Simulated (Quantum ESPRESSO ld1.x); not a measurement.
Results of a calculation; reference values are marked as such.
The uranium ion U4+, 88 electrons, occupied as [Xe] 4f14 5d10 5f2 6s1 6p6 6d1 (not the ground configuration).

Code: ld1.x of Quantum ESPRESSO 7.5. Model: Dirac Kohn-Sham, PBEsol, spin-unpolarised, spherical densities, point nucleus; open shells fill j = l - 1/2 first.

Energy parts (eV):
part                    energy
total                  -763867
kinetic                 937419
electron-nucleus      -1969682
Hartree                 281194
exchange-correlation    -12796

Orbitals (lengths in bohr, moments of r in powers of bohr):
| orbital | occ. | eigenvalue (eV) | <r> | <r^2> | <r^4> |
|---|---|---|---|---|---|
| 1s1/2 | 2 | -115841 | 0.01364 | 0.0002614 | 1.955e-07 |
| 2s1/2 | 2 | -21668.6 | 0.05650 | 0.003854 | 0.00002655 |
| 2p1/2 | 2 | -20891.6 | 0.04577 | 0.002657 | 0.00001521 |
| 2p3/2 | 4 | -17063.7 | 0.05600 | 0.003823 | 0.00002873 |
| 3s1/2 | 2 | -5501.36 | 0.1471 | 0.02494 | 0.0009451 |
| 3p1/2 | 2 | -5149.26 | 0.1383 | 0.02241 | 0.0008024 |
| 3p3/2 | 4 | -4267.31 | 0.1567 | 0.02854 | 0.001276 |
| 3d3/2 | 4 | -3711.58 | 0.1351 | 0.02142 | 0.0008075 |
| 3d5/2 | 6 | -3532.71 | 0.1405 | 0.02305 | 0.0009221 |
| 4s1/2 | 2 | -1433.14 | 0.3200 | 0.1157 | 0.01921 |
| 4p1/2 | 2 | -1274.79 | 0.3184 | 0.1155 | 0.01958 |
| 4p3/2 | 4 | -1044.73 | 0.3549 | 0.1431 | 0.02988 |
| 4d3/2 | 4 | -793.073 | 0.3517 | 0.1426 | 0.03138 |
| 4d5/2 | 6 | -750.785 | 0.3627 | 0.1514 | 0.03527 |
| 4f5/2 | 6 | -420.040 | 0.3520 | 0.1452 | 0.03773 |
| 4f7/2 | 8 | -409.022 | 0.3574 | 0.1496 | 0.03994 |
| 5s1/2 | 2 | -351.336 | 0.6670 | 0.4974 | 0.3468 |
| 5p1/2 | 2 | -289.877 | 0.6939 | 0.5407 | 0.4170 |
| 5p3/2 | 4 | -235.200 | 0.7724 | 0.6695 | 0.6395 |
| 5d3/2 | 4 | -145.253 | 0.8633 | 0.8455 | 1.074 |
| 5d5/2 | 6 | -137.081 | 0.8906 | 0.8997 | 1.217 |
| 5f5/2 | 2 | -43.1996 | 1.287 | 1.961 | 6.966 |
| 5f7/2 | 0 | -42.1806 | 1.311 | 2.035 | 7.502 |
| 6s1/2 | 1 | -86.6962 | 1.434 | 2.289 | 7.356 |
| 6p1/2 | 2 | -68.0106 | 1.575 | 2.770 | 10.95 |
| 6p3/2 | 4 | -57.7514 | 1.762 | 3.462 | 17.05 |
| 6d3/2 | 1 | -34.7352 | 2.253 | 5.694 | 47.71 |
| 6d5/2 | 0 | -33.6131 | 2.319 | 6.029 | 53.36 |
| 7s1/2 | 0 | -31.1742 | 2.998 | 9.954 | 135.6 |
| 7p1/2 | 0 | -25.6644 | 3.368 | 12.57 | 216.8 |
| 7p3/2 | 0 | -23.2427 | 3.680 | 15.00 | 306.2 |

The highest occupied level is 6d3/2 at -34.735 eV. The configuration is held as typed, so some empty levels lie below it. The density falls to 0.001 e/bohr^3 at r = 3.63 bohr. Summed over all electrons, <r^2> = 49.87 bohr^2, which gives a Langevin (diamagnetic) susceptibility term of -39.5 x 10^-6 cm^3/mol.

Timing: the calculation behind this needed 2.1 s of wall time on one thread (processor not recorded).
